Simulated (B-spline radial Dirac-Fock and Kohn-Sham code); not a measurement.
# Internal conversion coefficients of Am at 490 keV

Z = 95 (americium), transition energy 490 keV. These are calculated numbers from an atomic code on a B-spline grid; the model is a Dirac-Hartree-Slater potential of the neutral atom with a Latter tail (no hole, which puts coefficients of high multipoles low close above an edge), finite nucleus with surface currents. Subshells that would emit electrons below 1 keV are left out.

```tsv
subshell	electron energy (keV)	E4	M1	M2	M4	M5
K	365.02	0.192	0.270	0.648	2.47	4.84
L1	466.19	0.0968	0.0474	0.147	1.03	2.78
L2	467.05	0.361	0.00654	0.0258	0.314	1.03
L3	471.49	0.0541	0.000202	0.00604	0.456	2.28
M1	483.87	0.0278	0.0114	0.0370	0.286	0.806
M2	484.26	0.104	0.00177	0.00717	0.0921	0.309
M3	485.30	0.0162	5.67e-05	0.00179	0.145	0.755
M4	485.90	0.00132	1.29e-06	3.12e-05	0.00356	0.0230
M5	486.11	0.000553	9.24e-07	3.07e-06	0.00157	0.0179
N1	488.38	0.00806	0.00316	0.0104	0.0820	0.234
N2	488.56	0.0294	0.000491	0.00200	0.0261	0.0882
N3	488.83	0.00456	1.57e-05	0.000503	0.0416	0.218
N4	489.12	0.000425	4.08e-07	1.00e-05	0.00116	0.00753
N5	489.17	0.000178	2.91e-07	9.65e-07	0.000509	0.00586
N6	489.54	2.08e-07	8.16e-10	3.76e-09	1.45e-06	2.04e-05
N7	489.55	1.57e-07	1.17e-09	3.31e-09	1.44e-07	5.27e-06
total		0.909	0.342	0.891	5.00	13.6
```

**Question.** For a pure M4 transition, what fraction of decays emits a photon?

**Answer.** 1/(1 + α) = 0.167 with the total α = 5.00; the total includes the outer subshells that are not listed.
